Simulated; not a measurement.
Total energies of `[CH3][Al-]([PH3+])([Cl])[Cl]`.

Cartesian coordinates in Å:
```
C 1.003 0.367 1.579
Al 0.928 0.028 -0.330
P -1.492 -0.301 -0.941
Cl 1.237 1.649 -1.677
Cl 1.565 -1.867 -1.065
H 0.449 1.268 1.855
H 2.041 0.517 1.891
H 0.609 -0.473 2.157
H -2.235 -1.363 -0.387
H -1.684 -0.569 -2.309
H -2.421 0.745 -0.773
```

Total charge 0; spin multiplicity 1. All single points use the PBE0-D4/def2-TZVP geometry. It is one conformer, not always the lowest. Basis def2-TZVPP.

RPA on PBE orbitals: Hartree–Fock energy of these orbitals -1543.18540 Eh, correlation -1.39066 Eh (frozen core).

```
             functional  energy without D4 (Eh)  D4 term (kJ/mol)
            LDA (SPW92)             -1540.41724                 –
                 revPBE             -1545.81486             -75.5
                   BLYP             -1546.07744             -63.8
                 B97M-V             -1545.74084                 –
                r2SCANh             -1545.97837              -8.5
HSE06 (plane-wave form)             -1545.49152             -25.3
              CAM-B3LYP             -1546.13672             -27.9
                ωB97X-V             -1545.88415                 –
                ωB97M-V             -1546.00618                 –
                 B2PLYP             -1545.57972                 –
```

Task: Give the same for PBE, r2SCAN, PBE0, B3LYP, r2SCAN0, BHLYP, LC-ωPBE, PBE-QIDH. (Best estimate.)

Result: The calculation gave: 
```
functional  energy without D4 (Eh)  D4 term (kJ/mol)
       PBE             -1545.38021             -30.6
    r2SCAN             -1545.98540              -7.8
      PBE0             -1545.52295             -26.7
     B3LYP             -1546.19899             -49.4
   r2SCAN0             -1545.96893              -9.4
     BHLYP             -1546.09692             -42.6
   LC-ωPBE             -1545.66665                 –
  PBE-QIDH             -1545.18290                 –
```

B3LYP takes the VWN-RPA correlation (the form of Gaussian; ORCA's B3LYP/G). HSE06 is the plane-wave form, built on full-range PBE exchange. The double hybrids freeze the cores in their second-order part.

LC-ωPBE has ω = 0.4 bohr⁻¹.

Wall times of runs on this molecule (11 atoms): LC-wPBE/def2-TZVPP single point, 3.3 s; PBE0-D4/def2-TZVPP single point, 4.6 s; wB97X-V/def2-TZVPP single point, 11 s; wB97M-V/def2-TZVPP single point, 16 s; PBE0-D4/def2-TZVP relaxation, 37 s; PBE0-D4/def2-TZVP vibrational analysis, 3.2 min. They ran on 4 threads of Arm Neoverse V2. The hosts were shared, and the program was a development build.
